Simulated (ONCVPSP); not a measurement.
Sc ONCV: all-electron and pseudo phase curves

```json
{
  "Element": "scandium",
  "Generator": "ONCVPSP 4.0.1",
  "Type": "optimised norm-conserving Vanderbilt (ONCV)",
  "Functional": "PBEsol",
  "Relativity": "scalar-relativistic",
  "Frozen core": "[Ar]",
  "Valence charge": "3",
  "Reference configuration": "3d1 4s1 4p1",
  "Partial waves": "4s: rc 2.80 bohr, ncon 5, nbas 9, qcut 2.6 1/bohr, 2 projectors, debl 1.7 Ha; 4p: rc 3.65 bohr, ncon 4, nbas 9, qcut 1.8 1/bohr, 2 projectors, debl 1.5 Ha; 3d: rc 2.15 bohr, ncon 3, nbas 7, qcut 8.3 1/bohr, 2 projectors, debl 1.6 Ha",
  "Local potential": "polynomial inside 1.65 bohr (lpopt 5, dvloc0 1 Ha)",
  "Core correction": "Teter function, fcfact 3, rcfact 1.15"
}
```

The phase is arctan(r·R′/R) of the radial function R(r), unwrapped; energies in Ha, scanned from -2 to 5 Ha. A pole is an energy at which the radial function vanishes at the test radius. The pseudo phase is shifted by a multiple of π to meet the all-electron one at the reference energy, and phase errors are pseudo minus all-electron; the curves can meet again beyond the range given. Levels narrower than the energy grid can be missing from the lists of poles.

Q: For each channel, where are the poles, and over which energies does the pseudopotential scatter like the atom?

A:

```json
{"channel": "s", "radius (bohr)": "2.84", "reference energy (Ha)": "-0.18", "poles, all-electron": "0.90, 4.60", "poles, pseudo": "0.83, 0.98, 4.12", "unbroken range about the reference energy with phases within 0.05 rad": "-2.0 to 0.9", "phase error 1 Ha above the reference energy (rad)": "-0.015"}
{"channel": "p", "radius (bohr)": "3.69", "reference energy (Ha)": "-0.07", "poles, all-electron": "-1.27, 0.48, 2.46", "poles, pseudo": "0.47, 1.99, 2.87", "unbroken range about the reference energy with phases within 0.05 rad": "-1.3 to 1.9", "phase error 1 Ha above the reference energy (rad)": "-0.013"}
{"channel": "d", "radius (bohr)": "2.18", "reference energy (Ha)": "-0.16", "poles, all-electron": "0.18, 3.66", "poles, pseudo": "0.18, 3.73", "unbroken range about the reference energy with phases within 0.05 rad": "below 5.0", "phase error 1 Ha above the reference energy (rad)": "+0.001"}
```

Note: no bound ghost flagged; GHOST(+) flagged for s at 25.1 eV, p at 56.2 eV.

Phases in the p channel:

```csv
E (Ha),all-electron,pseudo
-1.98,1.403,-1.738
-1.62,1.378,-1.762
-1.26,-1.751,-1.798
-0.90,-1.859,-1.864
-0.54,-2.026,-2.030
-0.18,-3.056,-3.058
0.18,-4.496,-4.498
0.54,-4.740,-4.745
0.90,-4.946,-4.957
1.26,-6.344,-6.372
1.62,-7.614,-7.620
1.98,-7.766,-7.839
2.34,-7.836,-10.896
2.70,-7.890,-10.972
3.06,-7.959,-11.019
3.42,-8.134,-11.071
3.78,-10.063,-11.175
4.14,-10.802,-12.012
4.50,-10.906,-13.902
4.86,-10.953,-14.045
```

Timing: the ONCVPSP run behind this took 3.3 s on one thread (processor not recorded).
